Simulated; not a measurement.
Nudged elastic band run: CH4NNaSi

Input:

```yaml
crystal:
  periodic: [false, false, false]
  atoms:
    - { symbol: "N", position_ang: [-0.887374, 1.761019, 0.091429] }
    - { symbol: C, position_ang: [-0.056095, 0.919338, -0.421532] }
    - { symbol: Si, position_ang: [0.458058, -0.824056, 0.198994] }
    - { symbol: Na, position_ang: [-0.790078, -2.828863, -1.267127] }
    - { symbol: H, position_ang: [-1.244744, 1.385417, 0.994191] }
    - { symbol: H, position_ang: [0.391629, 1.228554, -1.401857] }
    - { symbol: H, position_ang: [1.977543, -0.848614, 0.11518] }
    - { symbol: H, position_ang: [0.15106, -0.792795, 1.690722] }
basis:
  gaussian: { orbitals: def2-SVP }
hamiltonian:
  xc: pbe
neb:
  order_check: false
  images: 9
  f_tol: 0.05
  max_iterations: 60
  final_atoms:
    - { symbol: "N", position_ang: [-0.20982472, 1.9166569, -0.42409112] }
    - { symbol: C, position_ang: [-0.6398256, 0.78574399, 0.02194093] }
    - { symbol: Si, position_ang: [0.31344593, -0.85655299, 0.30905163] }
    - { symbol: Na, position_ang: [-0.20055946, -2.69251167, -1.71489735] }
    - { symbol: H, position_ang: [0.81923254, 1.85807504, -0.57257281] }
    - { symbol: H, position_ang: [-1.74274287, 0.73868073, 0.21798432] }
    - { symbol: H, position_ang: [1.76483472, -0.42249137, 0.46797681] }
    - { symbol: H, position_ang: [-0.10456154, -1.32760062, 1.6946076] }
  initial_path:
    images:
      - { positions_ang: [[-0.887374, 1.761019, 0.091429], [-0.056095, 0.919338, -0.421532], [0.458058, -0.824056, 0.198994], [-0.790078, -2.828863, -1.267127], [-1.244744, 1.385417, 0.994191], [0.391629, 1.228554, -1.401857], [1.977543, -0.848614, 0.11518], [0.15106, -0.792795, 1.690722]] }
      - { positions_ang: [[-0.8193301, 1.7544662, 0.07825806], [-0.11532824, 0.84827667, -0.42646117], [0.46315894, -0.83989381, 0.23435757], [-0.69864698, -2.71846705, -1.38713732], [-1.01274832, 1.48102957, 0.98151274], [0.14962438, 1.06403362, -1.40613108], [1.94799254, -0.75876041, 0.23369198], [0.08527677, -0.83068481, 1.69190922]] }
      - { positions_ang: [[-0.75128619, 1.74791341, 0.06508712], [-0.17456148, 0.77721535, -0.43139034], [0.46825989, -0.85573162, 0.26972114], [-0.60721595, -2.60807109, -1.50714765], [-0.78075264, 1.57664215, 0.96883448], [-0.09238025, 0.89951324, -1.41040516], [1.91844209, -0.66890681, 0.35220397], [0.01949354, -0.86857462, 1.69309643]] }
      - { positions_ang: [[-0.68324229, 1.74136061, 0.05191618], [-0.23379473, 0.70615402, -0.43631951], [0.47336083, -0.87156943, 0.30508471], [-0.51578493, -2.49767514, -1.62715797], [-0.54875696, 1.67225472, 0.95615623], [-0.33438487, 0.73499286, -1.41467924], [1.88889163, -0.57905322, 0.47071595], [-0.04628969, -0.90646443, 1.69428365]] }
      - { positions_ang: [[-0.61519838, 1.73480781, 0.03874525], [-0.29302797, 0.63509269, -0.44124868], [0.47846178, -0.88740724, 0.34044828], [-0.42435391, -2.38727918, -1.74716829], [-0.31676127, 1.7678673, 0.94347797], [-0.5763895, 0.57047248, -1.41895333], [1.85934117, -0.48919962, 0.58922794], [-0.11207292, -0.94435424, 1.69547086]] }
      - { positions_ang: [[-0.54715448, 1.72825502, 0.02557431], [-0.35226121, 0.56403136, -0.44617785], [0.48356272, -0.90324504, 0.37581186], [-0.33292289, -2.27688323, -1.86717862], [-0.08476559, 1.86347987, 0.93079971], [-0.81839412, 0.4059521, -1.42322741], [1.82979072, -0.39934603, 0.70773992], [-0.17785615, -0.98224405, 1.69665808]] }
      - { positions_ang: [[-0.47968853, 1.76593539, -0.06435878], [-0.40977409, 0.60837389, -0.35255409], [0.44953937, -0.89390663, 0.36245981], [-0.3064502, -2.36000892, -1.83672236], [0.09603403, 1.86239891, 0.63012521], [-1.00326387, 0.47249783, -1.09498506], [1.81679952, -0.4039751, 0.6597873], [-0.16319723, -1.05131537, 1.69624798]] }
      - { positions_ang: [[-0.41222257, 1.80361577, -0.15429186], [-0.46728697, 0.65271641, -0.25893034], [0.41551601, -0.88456822, 0.34910776], [-0.27997751, -2.4431346, -1.80626611], [0.27683366, 1.86131794, 0.3294507], [-1.18813362, 0.53904355, -0.76674272], [1.80380832, -0.40860417, 0.61183468], [-0.14853831, -1.12038668, 1.69583789]] }
      - { positions_ang: [[-0.34475662, 1.84129615, -0.24422495], [-0.52479985, 0.69705894, -0.16530658], [0.38149265, -0.87522981, 0.33575572], [-0.25350483, -2.52626029, -1.77580986], [0.45763329, 1.86023698, 0.0287762], [-1.37300337, 0.60558928, -0.43850037], [1.79081712, -0.41323324, 0.56388205], [-0.13387939, -1.18945799, 1.69542779]] }
      - { positions_ang: [[-0.27729067, 1.87897652, -0.33415804], [-0.58231272, 0.74140146, -0.07168282], [0.34746929, -0.8658914, 0.32240367], [-0.22703214, -2.60938598, -1.7453536], [0.63843291, 1.85915601, -0.27189831], [-1.55787312, 0.672135, -0.11025803], [1.77782592, -0.4178623, 0.51592943], [-0.11922047, -1.25852931, 1.69501769]] }
      - { positions_ang: [[-0.20982472, 1.9166569, -0.42409112], [-0.6398256, 0.78574399, 0.02194093], [0.31344593, -0.85655299, 0.30905163], [-0.20055946, -2.69251167, -1.71489735], [0.81923254, 1.85807504, -0.57257281], [-1.74274287, 0.73868073, 0.21798432], [1.76483472, -0.42249137, 0.46797681], [-0.10456154, -1.32760062, 1.6946076]] }
```

Run as:

```bash
$ dft run input.yaml --threads 1 --pin off --max-ram 2048MiB --backend cpu --events-out ev --progress --plain --runs-dir out
```

Output, in part (warnings, iteration lines, the closing report on the highest movable image, with atoms numbered from 0):

```
NEB end point (image 0): max|allowed force component| = 8.012e-3 eV/Å (the criterion of neb.relax_end_points is 1.000e-2)
NEB end point (image 10): max|allowed force component| = 1.104e-2 eV/Å (the criterion of neb.relax_end_points is 1.000e-2)
NEB iter   1: max|band force component| = 1.323e1 eV/Å  barrier→ = 4.1156 eV  barrier← = 4.1156 eV  Δτ_max = 0.1990 Å  (314 SCF iters)
NEB iter   2: max|band force component| = 2.448e0 eV/Å  barrier→ = 0.5412 eV  barrier← = 0.5412 eV  Δτ_max = 0.1948 Å  (289 SCF iters)
NEB iter   3: max|band force component| = 1.610e0 eV/Å  barrier→ = 0.4152 eV  barrier← = 0.4151 eV  Δτ_max = 0.1962 Å  (280 SCF iters)
NEB iter   4: max|band force component| = 1.710e0 eV/Å  barrier→ = 0.2608 eV  barrier← = 0.2608 eV  Δτ_max = 0.1007 Å  (307 SCF iters)
NEB iter   5: max|band force component| = 6.071e-1 eV/Å  barrier→ = 0.1825 eV  barrier← = 0.1825 eV  Δτ_max = 0.1986 Å  (275 SCF iters)
NEB iter   6: max|band force component| = 3.081e-1 eV/Å  barrier→ = 0.1515 eV  barrier← = 0.1514 eV  CI = image 5  Δτ_max = 0.1979 Å  (272 SCF iters)
NEB iter   7: max|band force component| = 1.816e-1 eV/Å  barrier→ = 0.1366 eV  barrier← = 0.1366 eV  CI = image 5  Δτ_max = 0.0604 Å  (267 SCF iters)
NEB iter   8: max|band force component| = 7.487e-2 eV/Å  barrier→ = 0.1339 eV  barrier← = 0.1338 eV  CI = image 5  Δτ_max = 0.0287 Å  (269 SCF iters)
NEB iter   9: max|band force component| = 3.028e-2 eV/Å  barrier→ = 0.1330 eV  barrier← = 0.1330 eV  CI = image 5  Δτ_max = 0.0000 Å  (540 SCF iters)
Total energy: -14868.25930818 eV, -546.3984515074 hartree
Atom 0 at    -0.455655     1.937379     0.218612 Å, force    -0.009117     0.020927     0.000496 eV/Å
Atom 1 at    -0.469955     0.836108    -0.441167 Å, force    -0.020735    -0.017098    -0.003619 eV/Å
Atom 2 at     0.312203    -0.866804     0.112595 Å, force     0.008927     0.006137     0.010728 eV/Å
Atom 3 at     0.112597    -3.083656    -1.553371 Å, force    -0.000194     0.005698     0.002240 eV/Å
Atom 4 at     0.045802     1.801689     1.120910 Å, force     0.009204    -0.015314    -0.008122 eV/Å
Atom 5 at    -0.994298     0.882259    -1.429523 Å, force     0.016349     0.002085     0.008811 eV/Å
Atom 6 at     1.738998    -0.454600     0.468089 Å, force    -0.008488    -0.005191    -0.000721 eV/Å
Atom 7 at    -0.289693    -1.052374     1.503854 Å, force     0.004055     0.002755    -0.009813 eV/Å
Dipole moment:     0.024627    -1.505038    -0.815915 e Å
```

It converged. A vibrational analysis at the climbing image gives one clearly imaginary mode, 132i cm⁻¹: a first-order saddle point.

Final band (atoms are numbered from 1 in the order of the input):

| image | path coordinate (Å) | energy (kJ/mol) | dihedral N1–C2–Si3–H7 (°) |
| --- | --- | --- | --- |
| 0 | 0.00 | 0.0 | -133 |
| 1 | 0.50 | 0.9 | -119 |
| 2 | 0.99 | 3.6 | -104 |
| 3 | 1.49 | 7.6 | -87 |
| 4 | 1.98 | 11.3 | -69 |
| 5 | 2.48 | 12.8 | -52 |
| 6 | 2.97 | 11.3 | -35 |
| 7 | 3.47 | 7.5 | -18 |
| 8 | 3.96 | 3.6 | -3 |
| 9 | 4.46 | 0.9 | 11 |
| 10 | 4.95 | 0.0 | 23 |

Time of the run: 2.9 min on 1 thread of Intel(R) Xeon(R) Platinum 8488C (Sapphire Rapids), with other jobs on the host, peak memory 0.26 GiB.
